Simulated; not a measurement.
`[SiH3][SnH]([Cl])[I]`. Charge 0, multiplicity 1. Sn, I: def2 effective core potential.

```xyz
8

Si    0.909    1.085   -0.077
Sn   -0.564   -1.011   -0.087
Cl   -0.554   -1.857    2.091
I    -3.086   -0.271   -0.622
H     0.872    1.690   -1.432
H     0.337    2.010    0.930
H     2.297    0.702    0.282
H    -0.212   -2.347   -1.085
```

**Question.** What are the harmonic wavenumbers in cm⁻¹ at PBE0-D4/def2-TZVP (finite differences of forces, unscaled)? (An estimate is asked.)

**Answer.** Computed: 58, 73, 82, 88, 203, 309, 365, 457, 483, 558, 573, 839, 930, 931, 1944, 2231, 2251, 2261.

**Question.** Is this a minimum?

**Answer.** Yes, all 18 modes are real.

**Question.** Give the ideal-gas thermochemistry at 298.15 K and 1 bar (rigid rotor, harmonic oscillator; point group C1, symmetry number 1).

**Answer.** Zero-point energy 87.5 kJ/mol; H(298) − E = 111.8 kJ/mol; entropy 408.2 J/(mol·K), of which translation 180.5, rotation 128.8, vibration 98.8; G(298) − E = -9.9 kJ/mol. Modes under 100 cm⁻¹ are hindered rotations or soft bends, so the harmonic entropy is rough.

**Question.** Rotational constants (cm⁻¹)?

**Answer.** 0.05239, 0.02178, 0.01724.

Wall-clock times of runs on this molecule (8 atoms): PBE0-D4/def2-TZVP relaxation, 30 s; PBE0-D4/def2-TZVP vibrational analysis, 3.3 min. They ran on 4 threads of Intel Xeon Platinum 8259CL. The hosts were shared, so the times are rough. The program was a development build.
